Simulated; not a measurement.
Results of a calculation; reference values are marked as such.
Species: Mt95+. Configuration: [Ne] 3s2 3p2. Code: a radial shooting solver on a logarithmic mesh with Libxc functionals. Model: scalar-relativistic Kohn-Sham, PBE, spin-polarised, spherical densities, point nucleus; open shells are filled with parallel spins first (spin-orbit coupling, left out, can overturn this in heavy ions).

Normalised radial functions P(r) = r R(r), r in bohr:

```
   r/bohr * 2s down, o 3p up (the largest magnitude, 4.87, reaches the edge; | marks zero, & curves that meet)
0.0004624                             o       *
0.0005739                             o        *
0.0007065                             o         *
0.0008769                             o          *
  0.00108                             o           *
  0.00134                             o            *
  0.00165                             |o            *
 0.002048                             |o             *
 0.002521                             |o             *
 0.003129                             |o              *
 0.003852                             | o             *
 0.004781                             |  o           *
 0.005886                             |  o         *
 0.007306                             |   o      *
 0.009067                             |     o*
  0.01116                             | *    o
  0.01385                        *    |        o
  0.01706                  *          |         o
  0.02117           *                 |          o
  0.02607     *                       |          o
  0.03235  *                          |         o
  0.03983  *                          |     o
  0.04943     *                       |o
  0.06086           *           o     |
  0.07554                o *          |
    0.093            o          *     |
   0.1154           o               * |
   0.1433               o            *|
   0.1764                    o        *
   0.2189                         o   *
   0.2695                            o*
   0.3345                             &
```

2s down: eigenvalue -46028 eV, 1 radial node at r = 0.0119 bohr, <r> = 0.0428 bohr, 90 % of the charge inside 0.0675 bohr. 3p up: eigenvalue -15878.3 eV, 1 radial node at r = 0.0506 bohr, <r> = 0.112 bohr, 90 % of the charge inside 0.167 bohr.

The calculation behind this took 0.2 s of wall time on one thread (processor not recorded).
